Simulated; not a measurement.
`[SiH3][SiH2][O][GeH3]` + H₂O → `O[SiH2][O][GeH3]` + SiH₄ at 600 K and 1 bar (formal hydrolysis of the Si–Si bond).

Calculated with an electronic-structure code (gas phase, PBE0-D4/def2-TZVP geometries, no zero-point term in ΔE). CCSD(T)/CBS adds triple-zeta CCSD(T) − MP2 to the extrapolated MP2 energy (def2 sets, frozen cores). This one scheme is used for every species. For Ge outer-core shells are correlated without core-valence functions, which leaves a few kJ/mol of doubt a bond. Scalar relativity is left out up to krypton. One conformer a species, not always the lowest.

| species | CCSD(T)/CBS energy (Eh) | H − E (kJ/mol) | S (J/(mol·K)) |
| --- | --- | --- | --- |
| `[SiH3][SiH2][O][GeH3]` | -2734.29409 | 258.3 | 520.8 |
| H₂O | -76.37941 | 76.8 | 212.8 |
| `O[SiH2][O][GeH3]` | -2519.25526 | 219.8 | 457.6 |
| SiH₄ | -291.46306 | 108.7 | 242.3 |

H − E and S are ideal-gas, rigid-rotor, harmonic terms from PBE0-D4/def2-TZVP, for one conformer and one mirror image of each species. 1 Eh = 2625.50 kJ/mol, R = 8.31446 J/(mol·K).

Problem. By hand: ΔE, ΔH, ΔS and ΔG.

Solution. ΔE = (-2519.25526) + (-291.46306) − (-2734.29409) − (-76.37941) = -0.04482 Eh = -117.7 kJ/mol. Δ(H − E) = 219.8 + 108.7 − 258.3 − 76.8 = -6.6, so ΔH = -124.3 kJ/mol. ΔS = 457.6 + 242.3 − 520.8 − 212.8 = -33.7 J/(mol·K). ΔG = -124.3 − 600 × (-33.7)/1000 = -104.1 kJ/mol.

Problem. By hand: the equilibrium constant, and the temperature at which ΔG would vanish if ΔH and ΔS stayed fixed.

Solution. log₁₀ K = −ΔG/(RT ln 10) = 9.1. ΔG = 0 at ΔH/ΔS = 3688 K, far beyond where these terms or the molecules hold.

ΔH outweighs TΔS. A doubt of 5 kJ/mol in ΔE shifts log₁₀ K by 0.4 here. Other conformers and mirror images would add mixing entropy, several J/(mol·K) or more a flexible species. Modes under 60 cm⁻¹, often nearly free rotors, make the harmonic entropy too high. These are equilibria of isolated gas molecules and say nothing of rates. Largest T1 diagnostic: 0.013 (customary marks: 0.02 for closed shells, 0.045 for open ones).

Wall-clock times of runs on species here (3 to 12 atoms): PBE0-D4/def2-TZVP relaxation (4 runs), 0.8 to 62 s each; PBE0-D4/def2-TZVP vibrational analysis (4 runs), 0.8 s to 1.8 min each. They ran on 2 to 4 threads of Intel Xeon 6975P-C or Intel Xeon Platinum 8375C (where recorded). Some hosts were shared, and the program was a development build.
